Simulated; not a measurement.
Z-matrix (Å, degrees):
```
C
O 1 1.410
H 1 1.093 2 107.7
H 1 1.097 2 112.0 3 118.7
H 1 1.096 2 112.4 3 -119.0
Sn 2 1.947 1 122.5 3 170.7
Br 6 2.474 2 106.1 1 -41.3
O 6 1.939 2 104.2 1 -158.2
H 6 1.694 2 115.7 1 82.6
H 8 0.961 6 112.7 2 43.5
```

Total charge 0; spin multiplicity 1. Sn: def2 effective core potential.

Task: List the PBE0/def2-TZVPP orbital energies in eV. (Best estimate.)

Result: Computed: Occupied: -13150.12, -1705.01, -1535.56, -1535.50, -1535.50, -522.81, -522.77, -279.41, -238.83, -179.19, -179.00, -179.00, -141.14, -95.85, -95.76, -95.73, -72.68, -72.63, -72.63, -72.47, -72.47, -30.22, -29.95, -29.61, -29.49, -29.47, -27.62, -26.91, -21.40, -18.94, -15.22, -13.46, -12.66, -12.40, -11.95, -10.54, -9.91, -9.24, -8.79, -8.61, -8.50, -8.14. Lowest empty: -1.46, -0.17, 0.11, 1.46, 1.96, 2.22, 2.51, 2.89.
